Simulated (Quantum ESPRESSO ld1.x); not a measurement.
Results of a calculation; reference values are marked as such.
Species: No2+. Configuration: [Hg] 5f14 6p5.5 7p0.5 (fractional occupations, a model configuration). Level of theory: Dirac Kohn-Sham, PW91, spin-unpolarised, spherical densities, point nucleus; open shells are shared between the two j in proportion to 2j + 1 (ld1.x of Quantum ESPRESSO 7.5).

Normalised radial functions P(r) = r R(r) (large component), r in bohr:

r           5f7/2    7p1/2
0.002496   0.0000   0.0149
0.003465   0.0000   0.0200
0.004772   0.0000   0.0268
0.006625   0.0000   0.0357
0.009123   0.0002   0.0464
0.01266    0.0005   0.0577
0.01758    0.0017   0.0653
0.02421    0.0052   0.0618
0.03361    0.0152   0.0372
0.04628    0.0404  -0.0115
0.06425    0.0993  -0.0696
0.08919    0.2135  -0.0871
0.1228     0.3792  -0.0195
0.1705     0.5350   0.0959
0.2348     0.5155   0.1073
0.326      0.1677  -0.0538
0.4525    -0.4354  -0.1778
0.6231    -0.9297  -0.0322
0.865     -1.0387   0.2339
1.191     -0.8183   0.2612
1.654     -0.5001  -0.0312
2.296     -0.2443  -0.4175
3.161     -0.0944  -0.6037
4.389     -0.0249  -0.4876
6.044     -0.0040  -0.2288
8.39      -0.0003  -0.0535
11.65     0.0000  -0.0045

5f7/2: eigenvalue -22.885 eV, 1 radial node at r = 0.360 bohr, <r> = 1.06 bohr, 90 % of the charge inside 1.71 bohr. 7p1/2: eigenvalue -12.887 eV, 5 radial nodes at r = 0.0434, 0.130, 0.298, 0.647, 1.61 bohr, <r> = 3.70 bohr, 90 % of the charge inside 5.33 bohr.

The run behind this took 1.3 s on one thread (processor not recorded).
